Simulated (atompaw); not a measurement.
Plane-wave convergence, PAW (atompaw) potential for chromium

Cr, PAW, made with atompaw 4.2.0.5 (PBE, scalar-relativistic). Core [Ne], reference 3s2 3p6 3d6 4s0 4p0. Waves: 3s (bound): rc 1.10 bohr; 4s (bound, empty): rc 1.65 bohr; 3p (bound): rc 1.50 bohr; 4p (bound, empty): rc 1.65 bohr; 3d (bound): rc 1.65 bohr; 3d channel at 1.35 Ry: rc 1.65 bohr. Local part: ultrasoft scheme with l = 3 at 0 Ry, radius 1.50 bohr. Core correction: smooth core density matched at 1.15 bohr. Augmentation charge: sinc compensation charge, radius 1.50 bohr; PAW radius 1.65 bohr; waves and projectors: custom rrkj gramschmidtortho.

The pseudo-atom Hamiltonian at the reference potential is diagonalised in spherical Bessel functions j_l(qr) that vanish at 20 bohr, with q² up to the cutoff. All-electron valence levels (Ry): 3s -5.2757, 4s -0.2616, 3p -3.1837, 4p -0.0627, 3d -0.0984.

Question: How do the lowest levels (Ry) of each channel move with the cutoff, and are there ghosts?

Answer:

```json
{"cutoff (Ry)": "8", "s #1": "-4.9324", "s #2": "-0.1891", "p #1": "-2.5279", "p #2": "-0.0378", "d #1": "0.0379", "f #1": "0.0933", "f #2": "0.2181", "Σ f·Δε (mRy)": "5439.4"}
{"cutoff (Ry)": "12", "s #1": "-5.1019", "s #2": "-0.2069", "p #1": "-2.9385", "p #2": "-0.0450", "d #1": "0.0349", "f #1": "0.0933", "f #2": "0.2181", "Σ f·Δε (mRy)": "2619.1"}
{"cutoff (Ry)": "15", "s #1": "-5.1495", "s #2": "-0.2154", "p #1": "-3.0714", "p #2": "-0.0482", "d #1": "0.0291", "f #1": "0.0933", "f #2": "0.2181", "Σ f·Δε (mRy)": "1691.3"}
{"cutoff (Ry)": "21", "s #1": "-5.2286", "s #2": "-0.2398", "p #1": "-3.1456", "p #2": "-0.0512", "d #1": "-0.0442", "f #1": "0.0933", "f #2": "0.2181", "Σ f·Δε (mRy)": "648.4"}
{"cutoff (Ry)": "25", "s #1": "-5.2480", "s #2": "-0.2491", "p #1": "-3.1686", "p #2": "-0.0533", "d #1": "-0.0700", "f #1": "0.0933", "f #2": "0.2181", "Σ f·Δε (mRy)": "316.7"}
{"cutoff (Ry)": "35", "s #1": "-5.2718", "s #2": "-0.2609", "p #1": "-3.1827", "p #2": "-0.0592", "d #1": "-0.0968", "f #1": "0.0933", "f #2": "0.2181", "Σ f·Δε (mRy)": "23.6"}
{"cutoff (Ry)": "45", "s #1": "-5.2750", "s #2": "-0.2614", "p #1": "-3.1831", "p #2": "-0.0622", "d #1": "-0.0980", "f #1": "0.0933", "f #2": "0.2181", "Σ f·Δε (mRy)": "8.1"}
{"cutoff (Ry)": "50", "s #1": "-5.2754", "s #2": "-0.2615", "p #1": "-3.1832", "p #2": "-0.0624", "d #1": "-0.0981", "f #1": "0.0933", "f #2": "0.2181", "Σ f·Δε (mRy)": "5.8"}
{"cutoff (Ry)": "60", "s #1": "-5.2755", "s #2": "-0.2616", "p #1": "-3.1836", "p #2": "-0.0624", "d #1": "-0.0983", "f #1": "0.0933", "f #2": "0.2181", "Σ f·Δε (mRy)": "2.0"}
{"cutoff (Ry)": "70", "s #1": "-5.2755", "s #2": "-0.2616", "p #1": "-3.1837", "p #2": "-0.0625", "d #1": "-0.0984", "f #1": "0.0933", "f #2": "0.2181", "Σ f·Δε (mRy)": "1.0"}
{"cutoff (Ry)": "90", "s #1": "-5.2756", "s #2": "-0.2616", "p #1": "-3.1837", "p #2": "-0.0626", "d #1": "-0.0984", "f #1": "0.0933", "f #2": "0.2181", "Σ f·Δε (mRy)": "0.5"}
{"cutoff (Ry)": "400", "s #1": "-5.2757", "s #2": "-0.2616", "p #1": "-3.1838", "p #2": "-0.0626", "d #1": "-0.0984", "f #1": "0.0933", "f #2": "0.2181", "Σ f·Δε (mRy)": "0.0"}
```

Result: no extra level below or beside the all-electron valence levels (s, p, d, f tested); 10 mRy is reached at 40 Ry and 1 mRy at 70 Ry.

The atompaw run behind this took 5.5 s of wall time on one thread (processor not recorded).
